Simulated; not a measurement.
Reactions of C₂H₁₀BNSi, SMILES `CN(C)B[SiH3]`.

Calculated with an electronic-structure code (gas phase, PBE0-D4/def2-TZVP geometries, no zero-point term in ΔE). CCSD(T)/CBS is the MP2 limit (def2-TZVPP, def2-QZVPP) plus CCSD(T) − MP2 in def2-TZVPP, frozen cores. This one scheme is used for every species. DFT in def2-TZVPP. Elements past krypton have def2 core potentials. For Se, Sn outer-core shells are correlated without core-valence functions, which leaves a few kJ/mol of doubt a bond. Scalar relativity is left out up to krypton. Each species was taken in one conformer, which may not be the lowest.

```json
{"reaction": "`CN(C)B[SiH3]` + `C[SiH2]BN` → `CN(C)BN` + `C[SiH2]B[SiH3]`", "B2PLYP (eV)": "0.65", "CCSD/CBS(def2) (eV)": "0.59", "PBE-D4 (eV)": "0.68", "CCSD(T)/CBS(def2) (eV)": "0.64"}
{"reaction": "`CN(C)B[SiH3]` + `[F][Sn]([Cl])([Cl])[Cl]` → `[SiH3][Sn]([Cl])([Cl])[Cl]` + `CN(C)BF`", "B2PLYP (eV)": "-1.64", "CCSD/CBS(def2) (eV)": "-1.62", "PBE-D4 (eV)": "-1.56", "CCSD(T)/CBS(def2) (eV)": "-1.57"}
{"reaction": "`CN(C)B[SiH3]` + `C[SeH]` → `C[Se]B[SiH3]` + dimethylamine", "B2PLYP (eV)": "0.55", "CCSD/CBS(def2) (eV)": "0.53", "PBE-D4 (eV)": "0.51", "CCSD(T)/CBS(def2) (eV)": "0.52"}
{"reaction": "`CN(C)B[SiH3]` + `[BH2][Zn][F]` → `[F][Zn][BH][SiH3]` + `BN(C)C`", "B2PLYP (eV)": "-0.11", "CCSD/CBS(def2) (eV)": "-0.10", "PBE-D4 (eV)": "-0.10", "CCSD(T)/CBS(def2) (eV)": "-0.09"}
{"reaction": "`CN(C)B[SiH3]` + `FC1CO1` → `F[C@H]1O[C@H]1[SiH3]` + `BN(C)C`", "B2PLYP (eV)": "-0.10", "CCSD/CBS(def2) (eV)": "-0.09", "PBE-D4 (eV)": "0.02", "CCSD(T)/CBS(def2) (eV)": "-0.08"}
{"reaction": "`CN(C)B[SiH3]` + `[OH][SnH2][SeH]` → `C[O][SnH2][SeH]` + `CNB[SiH3]`", "B2PLYP (eV)": "0.30", "CCSD/CBS(def2) (eV)": "0.32", "PBE-D4 (eV)": "0.32", "CCSD(T)/CBS(def2) (eV)": "0.34"}
{"reaction": "`CN(C)B[SiH3]` + `C=CS[SiH3]` → `[SiH3]BS[SiH3]` + `C=CN(C)C`", "B2PLYP (eV)": "0.42", "CCSD/CBS(def2) (eV)": "0.44", "PBE-D4 (eV)": "0.37", "CCSD(T)/CBS(def2) (eV)": "0.45"}
{"reaction": "`CN(C)B[SiH3]` + `C=N` → `C=NB[SiH3]` + dimethylamine", "B2PLYP (eV)": "0.25", "CCSD/CBS(def2) (eV)": "0.36", "PBE-D4 (eV)": "0.15", "CCSD(T)/CBS(def2) (eV)": "0.37"}
{"reaction": "`CN(C)B[SiH3]` + `BF` → `FBB[SiH3]` + dimethylamine", "B2PLYP (eV)": "1.84", "CCSD/CBS(def2) (eV)": "1.80", "PBE-D4 (eV)": "1.78", "CCSD(T)/CBS(def2) (eV)": "1.86"}
{"reaction": "`CN(C)B[SiH3]` + `O[BH][AlH2]` → `[AlH2][BH]O[SiH3]` + `BN(C)C`", "B2PLYP (eV)": "-1.07", "CCSD/CBS(def2) (eV)": "-1.06", "PBE-D4 (eV)": "-0.76", "CCSD(T)/CBS(def2) (eV)": "-1.01"}
```

Largest T1 diagnostic: 0.017, for `C=NB[SiH3]`.

Wall-clock times of runs on species here (4 to 15 atoms): PBE-D4/def2-TZVPP single point (27 runs), 0.4 to 6.5 s each on 2 to 4 threads; PBE0-D4/def2-TZVPP single point (27 runs), 0.3 to 8 s each on 2 to 4 threads; CCSD(T)/def2-QZVPP single point (2 runs), 4.8 to 21 s each on 2 threads; PBE0-D4/def2-TZVP relaxation (27 runs), 1.9 s to 2.1 min each on 2 to 4 threads; CCSD(T)/def2-TZVPP single point (25 runs), 0.8 s to 10 min each on 2 to 4 threads, plus one NVIDIA H100 GPU for one of the runs; PBE0-D4/def2-TZVP vibrational analysis (24 runs), 2.1 s to 7.6 min each on 2 to 4 threads. They ran on various AMD EPYC, Arm Neoverse and Intel Xeon processors (where recorded). Some hosts and some GPUs were shared, and the program was a development build.
